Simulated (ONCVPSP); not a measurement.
Pseudopotential generation for aluminium: ONCV, PBE, scalar-relativistic.

| Property | Result |
| --- | --- |
| Element | Al |
| Generator | ONCVPSP 4.0.1 |
| Type | optimised norm-conserving Vanderbilt (ONCV) |
| Functional | PBE |
| Relativity | scalar-relativistic |
| Frozen core | [Ne] |
| Valence charge | 3 |
| Reference configuration | 3s2 (charge +1) |
| Partial waves | 3s: rc 1.55 bohr, ncon 4, nbas 7, qcut 4.7 1/bohr, 2 projectors, debl 0.4 Ha; p scattering state at 0.07 Ha: rc 1.55 bohr, ncon 5, nbas 8, qcut 6.3 1/bohr, 2 projectors, debl 1.8 Ha; d scattering state at 0.29 Ha: rc 1.20 bohr, ncon 4, nbas 7, qcut 7.5 1/bohr, 2 projectors, debl 3.5 Ha |
| Local potential | polynomial inside 0.80 bohr (lpopt 1, dvloc0 6 Ha) |
| Core correction | Teter function, fcfact 1.75, rcfact 1.15 |

In the s channel the program set the typed energies aside and used -0.544, 0.250 Ha.

(1) Estimate the cutoffs (Ha) at which the residual kinetic energy of the hardest occupied pseudo-wave falls to 1 and 0.1 mHa per electron.

(2) Does the potential have ghost states?

(3) Tests: 3s2 3p1; 3s1; 3s2 3p0.5; 3s0 3p3. Which has the largest error in its energy relative to the reference configuration, and how large is it?

Answers

(1) 8.2 Ha and 45 Ha. The cutoffs count occupied waves only; projector 2 of the p channel, the hardest unoccupied one, needs 88 Ha at the loose tolerance.

(2) Ghosts flagged at negative energy: s at -105.6 eV, p at -56.4 eV; no localised positive-energy state flagged. A true bound ghost makes a file unfit for plane-wave use.

(3) 3s0 3p3, with +65 meV (all-electron minus pseudo) on +4.69 eV.

Run time: the ONCVPSP run behind this took 3.4 s (wall time) on one thread (processor not recorded).
